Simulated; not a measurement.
Which method gave which barrier?

Saddle point of C3H11AlO, singlet (C₃H₉Al ([CH3][Al]([CH3])[CH3]) + H₂O → C₂H₇AlO ([CH3][Al]([CH3])[OH]) + CH₄; bonds formed: C2–H5; dative contacts that become bonds: Al1–O6; bonds broken: Al1–C2, H5–O6), PBE0-D4/def2-TZVP structure:

```tsv
atom	x (Å)	y (Å)	z (Å)
Al1	-0.2073	0.1291	-0.2048
C2	1.5394	-0.4401	0.8819
C3	-0.0674	-0.4401	-2.0655
C4	-1.8205	-0.1083	0.8796
H5	1.1653	0.9804	0.6055
O6	0.5494	1.8410	0.0855
H7	2.4873	-0.5252	0.3457
H8	1.0960	-1.4488	0.8700
H9	1.7473	-0.2539	1.9395
H10	-0.1818	-1.5241	-2.1691
H11	-0.8482	0.0194	-2.6808
H12	0.8960	-0.1692	-2.5069
H13	-2.6626	0.4655	0.4768
H14	-1.6839	0.2030	1.9203
H15	-2.1409	-1.1553	0.8992
H16	0.1319	2.4265	0.7232
```

Basis: def2-TZVPP, with def2-QZVPP for the basis limit; cores frozen in the correlated methods. Extrapolation: Hartree–Fock as exp(−7.88 √X), correlation as X^−2.97. Four methods, as single points on the PBE0-D4 structures, gave these electronic barriers from the start structure: 0.257, 0.571, 0.717, 1.131 eV.

(1) The methods were, in alphabetical order, CCSD(T), HF, PBE0-D4, SPW92. Which gave which? (Judge from chemistry; the calculation decides.)

No T1 diagnostic of these runs exceeds 0.011.

Answers

(1) By the calculation: SPW92 0.257; PBE0-D4 0.571; CCSD(T) 0.717; HF 1.131 eV. For comparison, CCSD(T) at an estimated basis limit (MP2 extrapolated from triple and quadruple zeta, plus CCSD(T) − MP2 in triple zeta) gives 0.708 eV.

The step is the kind of ligand exchange by which a precursor binds to a hydroxyl group, or is hydrolysed, in atomic layer deposition of oxides.

Labels in which every atom is bracketed show which atoms are joined, not bond orders.

For scale, one of the runs: CCSD(T)/def2-TZVPP, 320 basis functions, launched by `dft run in.yaml --threads 8 --pin off --events-out ev --progress --plain --max-ram 19148MiB`. Time: 4.2 min of wall clock on 8 CPU threads of an Arm Neoverse V1; the host was shared. Peak host memory: 13 GiB.
